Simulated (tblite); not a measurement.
Compound: C4H5GeNO3.
Numbering: `[N:1]#[C:2][CH2:3][C:4](=[O:5])[O:6][C:7](=[O:8])[GeH3:9]` (hydrogens: H10, H11 on C3; H12, H13, H14 on Ge9)

Computed with GFN2-xTB (tblite), gas phase: L-BFGS steps from a force-field or distance-geometry start until the largest atomic force falls under 0.01 eV/Å.

Step 68: E = -764.8023 eV
```
atom  x, y, z in Å  |  force x, y, z in eV/Å
N1     -2.7274    1.6759   -1.4900    0.041  -0.011   0.035
C2     -2.4792    0.7295   -0.9019    0.009  -0.039  -0.009
C3     -2.1760   -0.4789   -0.1705    0.025   0.000   0.017
C4     -1.1066   -0.1841    0.8769    0.028   0.081   0.008
O5     -1.3029    0.0129    2.0305   -0.028  -0.034  -0.050
O6      0.1197   -0.1804    0.2655   -0.002  -0.026  -0.013
C7      1.2903    0.2294    0.8767   -0.055   0.040  -0.036
O8      1.3646    0.6730    1.9728    0.012  -0.031  -0.009
Ge9     2.7193   -0.0393   -0.4727   -0.014   0.031  -0.001
H10    -3.0857   -0.8300    0.3211    0.011   0.004   0.043
H11    -1.8032   -1.2306   -0.8700   -0.006   0.005  -0.021
H12     3.0730   -1.4862   -0.5386   -0.011  -0.036   0.026
H13     3.9256    0.7531   -0.1146    0.011  -0.001   0.020
H14     2.1879    0.3552   -1.8074   -0.022   0.016  -0.008
```

Step 69: E = -764.8031 eV
```
atom  x, y, z in Å  |  force x, y, z in eV/Å
N1     -2.7060    1.6780   -1.4880    0.046  -0.023   0.031
C2     -2.4674    0.7268   -0.9034   -0.011  -0.030  -0.012
C3     -2.1774   -0.4827   -0.1689    0.031   0.006   0.015
C4     -1.1078   -0.1878    0.8780    0.030   0.058   0.030
O5     -1.3032    0.0003    2.0334   -0.019  -0.027  -0.058
O6      0.1173   -0.1770    0.2643    0.009  -0.022   0.002
C7      1.2889    0.2352    0.8738   -0.082   0.059  -0.008
O8      1.3624    0.6853    1.9678    0.010  -0.051  -0.046
Ge9     2.7160   -0.0384   -0.4755    0.010   0.061   0.024
H10    -3.0910   -0.8270    0.3208    0.019   0.013   0.045
H11    -1.8063   -1.2407   -0.8622   -0.007   0.008  -0.035
H12     3.0595   -1.4866   -0.5421   -0.003  -0.049   0.021
H13     3.9248    0.7500   -0.1115   -0.004  -0.020   0.012
H14     2.1894    0.3641   -1.8087   -0.029   0.016  -0.021
```

Step 70: E = -764.8043 eV
```
atom  x, y, z in Å  |  force x, y, z in eV/Å
N1     -2.6751    1.6801   -1.4854    0.051  -0.050   0.030
C2     -2.4509    0.7224   -0.9054   -0.037   0.005  -0.025
C3     -2.1789   -0.4880   -0.1664    0.023   0.007   0.005
C4     -1.1087   -0.1931    0.8793    0.017   0.008   0.042
O5     -1.3041   -0.0184    2.0368    0.003  -0.006  -0.044
O6      0.1141   -0.1735    0.2625    0.015  -0.009   0.019
C7      1.2855    0.2446    0.8691   -0.081   0.066   0.012
O8      1.3587    0.7025    1.9602   -0.002  -0.061  -0.068
Ge9     2.7111   -0.0359   -0.4790    0.038   0.078   0.045
H10    -3.0973   -0.8214    0.3223    0.028   0.023   0.046
H11    -1.8129   -1.2547   -0.8522   -0.003   0.010  -0.049
H12     3.0417   -1.4871   -0.5461   -0.002  -0.047   0.013
H13     3.9248    0.7441   -0.1072   -0.018  -0.034   0.003
H14     2.1912    0.3779   -1.8106   -0.031   0.011  -0.029
```

Question: Estimate the geometry and energy of step 71. (The exact step hangs on the optimiser's Hessian estimate; all steps are aligned on step 70, rigid shifts and turns removed.)

Answer: E = -764.8055 eV, largest force 0.111 eV/Å
```
atom  x, y, z in Å  |  force x, y, z in eV/Å
N1     -2.6416    1.6810   -1.4845    0.050  -0.053   0.015
C2     -2.4331    0.7177   -0.9080   -0.054   0.021  -0.021
C3     -2.1802   -0.4928   -0.1633    0.001   0.002  -0.010
C4     -1.1088   -0.2010    0.8809   -0.006  -0.043   0.043
O5     -1.3041   -0.0419    2.0405    0.030   0.016  -0.024
O6      0.1113   -0.1729    0.2608    0.019   0.008   0.034
C7      1.2802    0.2558    0.8633   -0.048   0.066   0.034
O8      1.3530    0.7234    1.9507   -0.020  -0.068  -0.085
Ge9     2.7064   -0.0318   -0.4820    0.047   0.064   0.045
H10    -3.1032   -0.8115    0.3273    0.034   0.026   0.037
H11    -1.8235   -1.2693   -0.8431    0.000   0.014  -0.047
H12     3.0241   -1.4873   -0.5504   -0.011  -0.023   0.005
H13     3.9258    0.7353   -0.1020   -0.018  -0.032   0.000
H14     2.1930    0.3948   -1.8124   -0.025   0.002  -0.026
```

The energy changes by -0.0012 eV. The first-order estimate −F·Δx gives -0.0016 eV and the mean of the old and new forces, exact on a quadratic surface, -0.0012 eV. The step makes an angle of 84° with the force vector and moves no atom by more than 0.034 Å.

The cost below is that of the whole relaxation. The run took 1.6 s on one thread, Arm Neoverse N1 (aarch64), on a shared host.
